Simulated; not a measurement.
Isolated molecules relaxed with PBE0-D4/def2-TZVP; ΔE leaves out vibrations. CCSD(T)/CBS is the MP2 limit (def2-TZVPP, def2-QZVPP) plus CCSD(T) − MP2 in def2-TZVPP, frozen cores. DFT in def2-TZVPP. For Mg outer-core shells are correlated without core-valence functions, which leaves a few kJ/mol of doubt a bond. One conformer a species, not always the lowest.

`C[CH2][Mg][CH2]C` + `COCF` → `C[CH2][Mg][O]C` + `CCCF`  (formal exchange of groups at a Mg–C bond)

```tsv
species	BLYP energy (Eh)
`C[CH2][Mg][CH2]C`	-358.45793
`COCF`	-254.31764
`C[CH2][Mg][O]C`	-394.45328
`CCCF`	-218.38291
```

(1) Work out ΔE.

Largest T1 diagnostic among the species: 0.011.

## Answers

(1) ΔE = (-394.45328) + (-218.38291) − (-358.45793) − (-254.31764) = -0.06062 Eh = -159.2 kJ/mol. CCSD(T)/CBS gives -167.8 kJ/mol.

At CCSD(T), def2-SVP lies −10.1 kJ/mol from the extrapolated value and def2-TZVPP +6.6 kJ/mol. From BLYP to BHLYP (50 % exact exchange), in def2-TZVPP and without D4, ΔE moves by −11.4 kJ/mol. In def2-TZVPP, CCSD(T) changes the Hartree–Fock value by +12.0 kJ/mol (the triples alone add +4.0 kJ/mol) and MP2 changes it by +4.8 kJ/mol.

Wall times of runs on species here: PBE0-D4/def2-TZVP vibrational analysis (4 runs), 52 s to 3.1 min each. They ran on 2 to 4 threads of various AMD EPYC, Arm Neoverse and Intel Xeon processors, plus one NVIDIA H100 GPU for one of the runs. Shared hosts and GPUs; development build.
